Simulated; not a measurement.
Gas-phase electronic energies from the program, PBE0-D4/def2-TZVP geometries. CCSD(T)/CBS is the MP2 limit (def2-TZVPP, def2-QZVPP) plus CCSD(T) − MP2 in def2-TZVPP, frozen cores. This one scheme is used for every species. Functionals use def2-TZVPP. Each species was taken in one conformer, which may not be the lowest.

Consider the cleavage of the Si–Si bond: `B[SiH2][SiH](C)N` + `N[SiH3]` → `B[SiH2]N[SiH3]` + `C[SiH2]N`.

```json
{"level": "PBE-D4", "ΔE (kJ/mol)": "-19.4", "difference from CCSD(T)/CBS": "28.1"}
{"level": "ωB97M-V", "ΔE (kJ/mol)": "-49.9", "difference from CCSD(T)/CBS": "-2.4"}
{"level": "B2PLYP", "ΔE (kJ/mol)": "-50.5", "difference from CCSD(T)/CBS": "-3.0"}
{"level": "PBE", "ΔE (kJ/mol)": "-21.7", "difference from CCSD(T)/CBS": "25.8"}
{"level": "HF/def2-TZVPP", "ΔE (kJ/mol)": "-74.6", "difference from CCSD(T)/CBS": "-27.1"}
{"level": "MP2/def2-TZVPP", "ΔE (kJ/mol)": "-53.5", "difference from CCSD(T)/CBS": "-6.0"}
{"level": "SCS-MP2/def2-TZVPP", "ΔE (kJ/mol)": "-59.2", "difference from CCSD(T)/CBS": "-11.7"}
{"level": "CCSD(T)/def2-TZVPP", "ΔE (kJ/mol)": "-47.7", "difference from CCSD(T)/CBS": "-0.2"}
{"level": "MP2/def2-QZVPP", "ΔE (kJ/mol)": "-53.9", "difference from CCSD(T)/CBS": "-6.4"}
{"level": "HF/CBS(def2)", "ΔE (kJ/mol)": "-76.3", "difference from CCSD(T)/CBS": "-28.8"}
{"level": "CCSD(T)/CBS", "ΔE (kJ/mol)": "-47.5", "difference from CCSD(T)/CBS": "0"}
```

Largest T1 diagnostic among the species: 0.014.

From PBE to PBE0 (25 % exact exchange), in def2-TZVPP and without D4, ΔE moves by −10.6 kJ/mol. In def2-TZVPP, CCSD(T) changes the Hartree–Fock value by +26.9 kJ/mol (the triples alone add +4.7 kJ/mol) and MP2 changes it by +21.1 kJ/mol.

CCSD(T)/CBS has its own doubt, a few kJ/mol and more with outer-core shells, so smaller differences from it don't rank the levels.

Wall-clock times of runs on species here (7 to 15 atoms): PBE-D4/def2-TZVPP single point (4 runs), 0.65 to 2.7 s each; wB97M-V/def2-TZVPP single point (4 runs), 2.3 to 13 s each; PBE0-D4/def2-TZVP relaxation (4 runs), 4 to 44 s each; PBE0-D4/def2-TZVP vibrational analysis (3 runs), 15 s to 2.2 min each. They ran on 2 to 4 threads of various AMD EPYC and Arm Neoverse processors (where recorded). Some hosts were shared, so the times are rough. The program was a development build.
